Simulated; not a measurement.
Gas-phase electronic energies from the program, PBE0-D4/def2-TZVP geometries. CCSD(T)/CBS adds triple-zeta CCSD(T) − MP2 to the extrapolated MP2 energy (def2 sets, frozen cores). Functionals use def2-TZVPP. For Se outer-core shells are correlated without core-valence functions, which leaves a few kJ/mol of doubt a bond. Scalar relativity is left out up to krypton. Each species was taken in one conformer, which may not be the lowest.

Reaction (substitution at a C–Si bond): `C[SiH](Cl)CN` + `OC=[Se]` → `NCOC=[Se]` + `C[SiH2]Cl`

| level | ΔE (kJ/mol) |
| --- | --- |
| PBE-D4 | 12.1 |
| B2PLYP | 6.7 |
| PBE | 9.7 |
| CCSD/def2-TZVPP | 11.0 |

Problem. What does CCSD(T)/CBS give? (An estimate is asked.)

Solution. Computed: +14.0 kJ/mol. The listed levels differ from it by -1.9, -7.3, -4.3, -3.0 kJ/mol.

Largest T1 diagnostic among the species: 0.017.

In def2-TZVPP, CCSD(T) changes the Hartree–Fock value by +12.5 kJ/mol (the triples alone add −0.7 kJ/mol) and MP2 changes it by +15.0 kJ/mol. The D4 term adds +3.9 kJ/mol with B3LYP and +2.2 kJ/mol with PBE0; it sums over pairs of atoms, weighted by their polarisabilities, and B3LYP, whose exchange is more repulsive, gets the larger term.

B3LYP here is the variant with VWN-RPA as its local correlation; programs differ in this.

CCSD(T)/CBS has its own doubt, a few kJ/mol and more with outer-core shells, so smaller differences from it don't rank the levels.

Wall-clock times of runs on species here (5 to 13 atoms): PBE-D4/def2-TZVPP single point (4 runs), 1.4 to 2.7 s each; CCSD(T)/def2-TZVPP single point (4 runs), 21 s to 3.7 min each. They ran on 2 to 4 threads of Arm Neoverse V1 or Arm Neoverse V2 (where recorded). Some hosts were shared, and the program was a development build.
